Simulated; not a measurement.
Values are calculated unless marked as measured or tabulated.
Coulomb parameter of the 5f shell of the fermium ion Fm3+ in the model configuration [Rn] 5f10 7p1, as a second difference U = [E(n + 0.5) + E(n - 0.5) - 2 E(n)] / (0.5)^2 with all orbitals relaxed. "Bare": the charge of the atom changes with n. "Screened": the 7p shell takes up the change at fixed total charge, which measures U(5f,5f) + U(7p,7p) - 2 U(5f,7p). Level of theory: scalar-relativistic Kohn-Sham, SCAN, spin-unpolarised, spherical densities, finite nucleus; meta-GGA in the generalised Kohn-Sham scheme; Fermi nuclear charge, rms radius 5.89 fm (estimated from 0.836 A^(1/3) + 0.57 fm) (a radial shooting solver on a logarithmic mesh with Libxc functionals).

| case | configuration | E - E(n) (eV) |
|---|---|---|
| start | [Rn] 5f10 7p1 | 0.000 |
| bare +0.5 | [Rn] 5f10.5 7p1 | -19.755 |
| bare -0.5 | [Rn] 5f9.5 7p1 | 23.869 |
| screened +0.5 | [Rn] 5f10.5 7p0.5 | -11.298 |
| screened -0.5 | [Rn] 5f9.5 7p1.5 | 12.859 |

U(bare) = 16.455 eV, U(screened by 7p) = 6.246 eV, against the Slater integral F0(5f,5f) = 24.082 eV with frozen orbitals.

Cost: 5 timed runs behind this took 0.21 s of wall time each, on one thread (processor not recorded).
